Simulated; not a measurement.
The uranium ion U13+, 79 electrons, occupied as [Kr] 4d10 4f14 5s1 5p6 5d10 6s2 (not the ground configuration).

Calculated with a radial shooting solver on a logarithmic mesh with Libxc functionals: scalar-relativistic Kohn-Sham, r2SCAN, spin-polarised, spherical densities, finite nucleus; open shells are filled with parallel spins first (spin-orbit coupling, left out, can overturn this in heavy ions); meta-GGA in the generalised Kohn-Sham scheme; Fermi nuclear charge, rms radius 5.8571 fm.

Energy parts (Ry):
total: -55822.5496
kinetic: 65574.1742
electron-nucleus: -139959.9004
Hartree: 19490.7973
exchange-correlation: -927.6207

Orbitals (lengths in bohr, moments of r in powers of bohr; <r^-3> diverges for s and p1/2):
orbital  occ.  eigenvalue (Ry)  <r^-3>  <1/r>      <r^2>      <r>
1s up       1        -8546.087       -  122.6  0.0002620  0.01366
1s down     1        -8546.060       -  122.6  0.0002620  0.01366
2s up       1        -1613.951       -  28.91   0.003912  0.05732
2s down     1        -1613.934       -  28.91   0.003912  0.05732
2p up       3        -1344.326   47520  24.15   0.003497  0.05340
2p down     3        -1344.309   47520  24.15   0.003497  0.05340
3s up       1        -420.7495       -  10.67    0.02502   0.1478
3s down     1        -420.7329       -  10.67    0.02502   0.1478
3p up       3        -345.6116   11550  9.330    0.02683   0.1520
3p down     3        -345.5940   11550  9.330    0.02683   0.1520
3d up       5        -280.0727    1280  8.646    0.02237   0.1384
3d down     5        -280.0528    1280  8.646    0.02237   0.1384
4s up       1        -119.7968       -  4.653     0.1154   0.3199
4s down     1        -119.7580       -  4.653     0.1154   0.3199
4p up       3        -95.13021    3043  4.103     0.1344   0.3441
4p down     3        -95.09151    3043  4.103     0.1343   0.3440
4d up       5        -70.12129   308.2  3.706     0.1466   0.3571
4d down     5        -70.07574   308.3  3.707     0.1465   0.3569
4f up       7        -43.67846   68.85  3.363     0.1457   0.3531
4f down     7        -43.63053   68.94  3.365     0.1454   0.3527
5s up       1        -38.61715       -  2.115     0.4870   0.6608
5s down     0        -38.43581       -  2.112     0.4885   0.6617
5p up       3        -30.81024   747.8  1.848     0.6050   0.7354
5p down     3        -30.66409   741.5  1.842     0.6079   0.7372
5d up       5        -22.33726   66.32  1.581     0.7890   0.8368
5d down     5        -22.23846   65.46  1.573     0.7941   0.8397
6s up       1        -16.62319       -  1.063      1.792    1.272
6s down     1        -16.60425       -  1.063      1.795    1.273

The highest occupied level is 6s down at -225.91 eV. The configuration is held as typed, so some empty levels lie below it. Summed over all electrons, <r^2> = 20.63 bohr^2, which gives a Langevin (diamagnetic) susceptibility term of -16.3 x 10^-6 cm^3/mol. Spin moment in Bohr magnetons: 1. The density falls to 0.001 e/bohr^3 at r = 2.35 bohr.

Time and hardware: the calculation behind this took 0.4 s of wall time on one thread (processor not recorded).
